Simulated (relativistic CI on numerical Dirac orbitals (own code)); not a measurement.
Computed by Dirac-Coulomb-Breit CI, orbitals from a KLI potential per configuration, QED by a radiative potential, unscaled Slater integrals (own radial code, finite nucleus).

The strongest absorption lines from the ground level of an ion, among the configurations computed and to levels below about 6280 eV (vacuum wavelength in nm, gf): 0.20871 (5.5), 0.20927 (5.5), 0.20928 (7), 0.21003 (1.4), 0.21014 (1.5), 0.24389 (1.4), 0.24516 (1.6), 1.1005 (0.7).

Problem. Which ion is it?
A. Og XCII
B. Rg LXXXIII
C. Rf LXXVIII
D. Rg LXXXV

Solution. D. Rg LXXXV has 27 electrons and the ground level 3s2 3p6 3d9 2D_5/2; the strongest line goes to 3s2 3p6 3d8 4f 2D°_5/2. The pattern of lines fixes the number of electrons, and along that sequence the line energies rise steadily with the charge (about as its square where n changes within one kind of shell, about linearly where n is kept but much faster in heavy ions where fine structure, which grows about as Z⁴, sets the gap, and irregularly where shells cross), which fixes Z. Configurations outside the model, such as inner-shell arrays, can give stronger lines. At this charge energies of transitions that change n are usually good to better than 1 %, and those within a shell (Δn = 0) to a few per cent.

LS names give the leading component of a level, which can be under half, so a name can repeat, a term be missing and a line seem to break the LS rules.

Run time: the run behind this took 1.8 s on one thread (processor not recorded).
